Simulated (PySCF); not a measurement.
Geometry:
| atom | x (Å) | y (Å) | z (Å) |
| --- | --- | --- | --- |
| C1 | -2.291 | 1.244 | -0.916 |
| Si2 | -1.254 | 0.006 | 0.082 |
| C3 | -2.310 | -1.447 | 0.708 |
| C4 | 0.370 | -0.547 | -0.765 |
| C5 | 1.391 | 0.402 | -0.127 |
| C6 | 2.759 | -0.185 | -0.162 |
| N7 | 3.670 | 0.348 | -0.839 |
| C8 | 0.908 | 0.666 | 1.308 |
| O9 | -0.490 | 0.772 | 1.324 |
| H10 | -3.026 | 1.720 | -0.276 |
| H11 | -2.827 | 0.746 | -1.717 |
| H12 | -1.682 | 2.028 | -1.358 |
| H13 | -2.854 | -1.911 | -0.107 |
| H14 | -1.713 | -2.215 | 1.191 |
| H15 | -3.039 | -1.097 | 1.430 |
| H16 | 0.613 | -1.580 | -0.510 |
| H17 | 0.398 | -0.466 | -1.848 |
| H18 | 1.398 | 1.346 | -0.676 |
| H19 | 2.869 | -1.114 | 0.422 |
| H20 | 4.568 | -0.132 | -0.832 |
| H21 | 1.206 | -0.160 | 1.965 |
| H22 | 1.325 | 1.595 | 1.703 |

Theoretical values (PySCF 2.14.0 with density-fitted response routines): shielding tensors at PBE0/pcSseg-1 (GIAO), coordinates at the GFN2-xTB level. Equivalent nuclei averaged, no relativistic terms, single conformer, in vacuum.

Shifts are taken against calculated references (same method and geometry level): $^{13}$C, $^{1}$H, $^{29}$Si against TMS; $^{15}$N against NH3; $^{17}$O vs H2O.

```tsv
atoms	nucleus	count	δ (ppm)
C1	$^{13}$C	1	0.7
H20	$^{1}$H	1	?
O9	$^{17}$O	1	?
C3	$^{13}$C	1	?
H22	$^{1}$H	1	4.40
H13/H14/H15	$^{1}$H	3	0.16
C5	$^{13}$C	1	?
C6	$^{13}$C	1	178.4
C4	$^{13}$C	1	20.1
H10/H11/H12	$^{1}$H	3	0.15
C8	$^{13}$C	1	72.7
H16	$^{1}$H	1	0.60
H21	$^{1}$H	1	3.78
H18	$^{1}$H	1	?
H19	$^{1}$H	1	?
H17	$^{1}$H	1	0.90
Si2	$^{29}$Si	1	36.1
N7	$^{15}$N	1	354.6
```

**Question.** Complete the table.

**Answer.** 
- C5: 52.4 ppm, carbon bonded to 3 C, H
- C3: 0.5 ppm, carbon bonded to Si, 3 H
- H20: 10.62 ppm, hydrogen on a nitrogen bonded to C
- H19: 8.03 ppm, hydrogen on a carbon bonded to C, N
- H18: 2.73 ppm, hydrogen on a carbon bonded to 3 C
- O9: 52.3 ppm, oxygen bonded to C, Si

OH/NH shifts are gas-phase values; hydrogen bonding in solution moves them, usually downfield. Shifts are as computed. Against solution values, carbons near 30 ppm lie about +3 ppm off and those near 130 ppm about +5 ppm. Of 1309 compounds with measured shifts, 239 miss one by over three times the rms of a fit or turn the order of signals round; such compounds aren't used in these exercises. Experimental scales use liquid or dissolved standards, which lie at an offset from isolated NH3 (liquid NH3: subtract about 20 ppm) and H2O (liquid H2O: subtract about 36 ppm). Unscaled 15N shifts of sp2 nitrogen come out 20 to 40 ppm too high even then.

Run time: the PBE0/pcSseg-1 NMR shielding run behind this (22 atoms in its input) took 67 s on one thread of Arm Neoverse V1, with a peak memory of 1.1 GiB. The host was shared with other jobs.
